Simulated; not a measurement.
# Molecular dynamics of Cl2F2GeH2

The input (input.yaml):

```yaml
crystal:
  periodic: [false, false, false]
  atoms:
    - { symbol: Ge, position_ang: [0.190674, 0.242082, -0.009645] }
    - { symbol: Cl, position_ang: [0.596375, -0.378735, 2.329246] }
    - { symbol: Cl, position_ang: [2.044563, -0.390748, -0.810027] }
    - { symbol: F, position_ang: [-0.489689, 1.340683, -1.168524] }
    - { symbol: F, position_ang: [-1.075776, -0.92025, -0.055911] }
    - { symbol: H, position_ang: [0.465948, 1.706207, 0.895973] }
    - { symbol: H, position_ang: [0.576404, 1.11166, 1.667388] }
basis:
  gaussian: { orbitals: def2-SVP }
hamiltonian:
  xc: r2scan
  dispersion: d4
md:
  timestep: 0.5
  n_steps: 200
  ensemble: nve
  temperature: 300.0
  initial_velocities: maxwell_boltzmann
  seed: 4495
```

Launched with:

```bash
$ dft run input.yaml --threads 4 --pin off --max-ram 5120MiB --backend cpu --events-out ev --progress --plain --runs-dir out
```

It starts at the highest image of a converged band. Of that band: Neighbouring images differ by up to 1.3 eV, so the band resolves the path poorly. A vibrational analysis at the climbing image gives one clearly imaginary mode, 1025i cm⁻¹: a first-order saddle point.

Output, in part (step lines, the closing report, with atoms numbered from 0):

```
md step     0: t =     0.00 fs  T =   300.0 K  F+E_penalty+E_count = -87008.18960429 eV  E_kin = 0.193890 eV  conserved = -87007.99571429 eV  (29 SCF iters)
md step     1: t =     0.50 fs  T =   297.1 K  F+E_penalty+E_count = -87008.18775842 eV  E_kin = 0.192044 eV  conserved = -87007.99571400 eV  (32 SCF iters)
md step     2: t =     1.00 fs  T =   288.6 K  F+E_penalty+E_count = -87008.18224337 eV  E_kin = 0.186548 eV  conserved = -87007.99569523 eV  (32 SCF iters)
md step     3: t =     1.50 fs  T =   275.0 K  F+E_penalty+E_count = -87008.17338652 eV  E_kin = 0.177728 eV  conserved = -87007.99565818 eV  (32 SCF iters)
md step     4: t =     2.00 fs  T =   257.1 K  F+E_penalty+E_count = -87008.16180053 eV  E_kin = 0.166195 eV  conserved = -87007.99560560 eV  (32 SCF iters)
md step     5: t =     2.50 fs  T =   236.4 K  F+E_penalty+E_count = -87008.14834522 eV  E_kin = 0.152805 eV  conserved = -87007.99554070 eV  (32 SCF iters)
md step     6: t =     3.00 fs  T =   214.4 K  F+E_penalty+E_count = -87008.13406565 eV  E_kin = 0.138596 eV  conserved = -87007.99546939 eV  (32 SCF iters)
md step     7: t =     3.50 fs  T =   193.0 K  F+E_penalty+E_count = -87008.12010260 eV  E_kin = 0.124704 eV  conserved = -87007.99539820 eV  (32 SCF iters)
[... lines left out ...]
md step   197: t =    98.50 fs  T =  1612.8 K  F+E_penalty+E_count = -87009.03780838 eV  E_kin = 1.042338 eV  conserved = -87007.99547036 eV  (33 SCF iters)
md step   198: t =    99.00 fs  T =  1605.9 K  F+E_penalty+E_count = -87009.03345792 eV  E_kin = 1.037876 eV  conserved = -87007.99558237 eV  (33 SCF iters)
md step   199: t =    99.50 fs  T =  1596.8 K  F+E_penalty+E_count = -87009.02762621 eV  E_kin = 1.032042 eV  conserved = -87007.99558440 eV  (33 SCF iters)
md step   200: t =   100.00 fs  T =  1585.8 K  F+E_penalty+E_count = -87009.02036037 eV  E_kin = 1.024871 eV  conserved = -87007.99548894 eV  (30 SCF iters)
Total energy: -87009.02037243 eV, -3197.5225218545 hartree
Atom 0 at     0.165743    -0.156381    -0.021851 Å, force     1.057961     0.390931     2.281029 eV/Å
Atom 1 at     0.411137     0.129954     2.319331 Å, force    -0.059046    -1.452968    -1.848592 eV/Å
Atom 2 at     2.075494    -0.442793    -1.073551 Å, force    -1.356484     0.028735     0.607623 eV/Å
Atom 3 at    -0.221822     1.507479     0.112423 Å, force    -0.498347     0.328935    -1.576364 eV/Å
Atom 4 at    -1.093798    -1.159917    -0.698578 Å, force     0.855937     0.704449     0.536341 eV/Å
Atom 5 at     1.927623     8.314848     0.854432 Å, force    -0.188876     0.133948    -0.429246 eV/Å
Atom 6 at     1.628831     8.527596     0.174870 Å, force     0.188855    -0.134030     0.429210 eV/Å
Dipole moment:     0.091371    -0.206178    -0.274860 e Å
```

The steps, from the saved trajectory:

```json
{"time (fs)": "0", "T (K)": "300", "potential energy less start (eV)": "0.000", "conserved less start (meV/atom)": "0.00"}
{"time (fs)": "3", "T (K)": "214", "potential energy less start (eV)": "0.056", "conserved less start (meV/atom)": "0.04"}
{"time (fs)": "6", "T (K)": "145", "potential energy less start (eV)": "0.101", "conserved less start (meV/atom)": "0.07"}
{"time (fs)": "9", "T (K)": "235", "potential energy less start (eV)": "0.042", "conserved less start (meV/atom)": "0.02"}
{"time (fs)": "12", "T (K)": "287", "potential energy less start (eV)": "0.009", "conserved less start (meV/atom)": "0.04"}
{"time (fs)": "15", "T (K)": "393", "potential energy less start (eV)": "-0.060", "conserved less start (meV/atom)": "0.06"}
{"time (fs)": "18", "T (K)": "683", "potential energy less start (eV)": "-0.247", "conserved less start (meV/atom)": "0.05"}
{"time (fs)": "21", "T (K)": "1074", "potential energy less start (eV)": "-0.500", "conserved less start (meV/atom)": "0.03"}
{"time (fs)": "24", "T (K)": "1434", "potential energy less start (eV)": "-0.733", "conserved less start (meV/atom)": "0.00"}
{"time (fs)": "27", "T (K)": "1707", "potential energy less start (eV)": "-0.910", "conserved less start (meV/atom)": "0.01"}
{"time (fs)": "30", "T (K)": "1929", "potential energy less start (eV)": "-1.053", "conserved less start (meV/atom)": "0.04"}
{"time (fs)": "33", "T (K)": "2131", "potential energy less start (eV)": "-1.183", "conserved less start (meV/atom)": "0.06"}
{"time (fs)": "36", "T (K)": "2348", "potential energy less start (eV)": "-1.323", "conserved less start (meV/atom)": "0.03"}
{"time (fs)": "39", "T (K)": "2539", "potential energy less start (eV)": "-1.447", "conserved less start (meV/atom)": "0.01"}
{"time (fs)": "42", "T (K)": "2680", "potential energy less start (eV)": "-1.538", "conserved less start (meV/atom)": "0.01"}
{"time (fs)": "45", "T (K)": "2753", "potential energy less start (eV)": "-1.585", "conserved less start (meV/atom)": "0.03"}
{"time (fs)": "48", "T (K)": "2736", "potential energy less start (eV)": "-1.574", "conserved less start (meV/atom)": "0.04"}
{"time (fs)": "51", "T (K)": "2670", "potential energy less start (eV)": "-1.532", "conserved less start (meV/atom)": "0.02"}
{"time (fs)": "54", "T (K)": "2578", "potential energy less start (eV)": "-1.472", "conserved less start (meV/atom)": "0.02"}
{"time (fs)": "57", "T (K)": "2538", "potential energy less start (eV)": "-1.446", "conserved less start (meV/atom)": "0.04"}
{"time (fs)": "60", "T (K)": "2616", "potential energy less start (eV)": "-1.496", "conserved less start (meV/atom)": "0.07"}
{"time (fs)": "63", "T (K)": "2787", "potential energy less start (eV)": "-1.607", "conserved less start (meV/atom)": "0.05"}
{"time (fs)": "66", "T (K)": "3004", "potential energy less start (eV)": "-1.748", "conserved less start (meV/atom)": "0.01"}
{"time (fs)": "69", "T (K)": "3154", "potential energy less start (eV)": "-1.845", "conserved less start (meV/atom)": "-0.01"}
{"time (fs)": "72", "T (K)": "3186", "potential energy less start (eV)": "-1.865", "conserved less start (meV/atom)": "0.01"}
{"time (fs)": "75", "T (K)": "3109", "potential energy less start (eV)": "-1.815", "conserved less start (meV/atom)": "0.04"}
{"time (fs)": "78", "T (K)": "2933", "potential energy less start (eV)": "-1.702", "conserved less start (meV/atom)": "0.04"}
{"time (fs)": "81", "T (K)": "2714", "potential energy less start (eV)": "-1.560", "conserved less start (meV/atom)": "0.01"}
{"time (fs)": "84", "T (K)": "2460", "potential energy less start (eV)": "-1.396", "conserved less start (meV/atom)": "0.01"}
{"time (fs)": "87", "T (K)": "2203", "potential energy less start (eV)": "-1.230", "conserved less start (meV/atom)": "0.04"}
{"time (fs)": "90", "T (K)": "1985", "potential energy less start (eV)": "-1.089", "conserved less start (meV/atom)": "0.07"}
{"time (fs)": "93", "T (K)": "1804", "potential energy less start (eV)": "-0.972", "conserved less start (meV/atom)": "0.05"}
{"time (fs)": "96", "T (K)": "1685", "potential energy less start (eV)": "-0.895", "conserved less start (meV/atom)": "0.02"}
{"time (fs)": "99", "T (K)": "1606", "potential energy less start (eV)": "-0.844", "conserved less start (meV/atom)": "0.02"}
```

All steps were run. The conserved energy stayed within 0.073 meV per atom of its start (net change 0.032 meV per atom), so the integration is sound. The kinetic energy rose, since the run started high on the potential surface and went downhill. It ends in pieces (Cl2F2Ge + H2), so much of that is their flight and rotation, not heat. A run of 0.1 ps of so small a system gives no equilibrium averages. The orbitals stay closed-shell, which can raise the energy where a bond breaks towards radicals; this wasn't checked here.

Between its relaxed ends the band would form Ge1–H6, Cl2–H7 and break Ge1–Cl2, H6–H7. These pairs go: Ge1–H6 1.74 → 8.70 Å, Cl2–H7 1.63 → 8.75 Å, Ge1–Cl2 2.45 → 2.37 Å, H6–H7 0.98 → 0.77 Å. In the last frame they stand as before the step (other bonds may differ from the relaxed reactants and products). It ends as Cl2F2Ge + H2. Pairs count as bonded within 1.25 times the sum of covalent radii (0.12 Å more for H–H).

Last frame:

```xyz
7
Properties=species:S:1:pos:R:3
Ge 0.166 -0.156 -0.022
Cl 0.411 0.130 2.319
Cl 2.075 -0.443 -1.074
F -0.222 1.508 0.112
F -1.094 -1.160 -0.699
H 1.928 8.315 0.854
H 1.629 8.528 0.175
```

The run took 6.4 min on 4 threads of Arm Neoverse V2 (shared host), peak memory 0.21 GiB.
